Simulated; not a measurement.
Species: Ce4+. Configuration: [Kr] 4d8 5s2 5p6 4f2 (not the ground configuration). Method: scalar-relativistic Kohn-Sham, exchange-only B88, spin-polarised, spherical densities, finite nucleus; open shells are filled with parallel spins first (spin-orbit coupling, left out, can overturn this in heavy ions); Fermi nuclear charge, rms radius 4.8771 fm; computed with a radial shooting solver on a logarithmic mesh with Libxc functionals.

X-ray form factor f0, the Fourier transform of the density (f0(0) = 54):

| sin(theta)/lambda (1/angstrom) | f0 (electrons) |
|---|---|
| 0.05 | 53.362 |
| 0.1 | 51.571 |
| 0.15 | 48.944 |
| 0.2 | 45.882 |
| 0.25 | 42.749 |
| 0.3 | 39.792 |
| 0.4 | 34.792 |
| 0.5 | 30.890 |
| 0.6 | 27.680 |
| 0.8 | 22.550 |
| 1 | 18.928 |
| 1.25 | 15.935 |
| 1.5 | 13.670 |
| 2 | 9.792 |

Run time: the calculation behind this took 0.53 s of wall time on one thread of Intel Xeon Platinum 8259CL. The host was shared, so the time is rough.
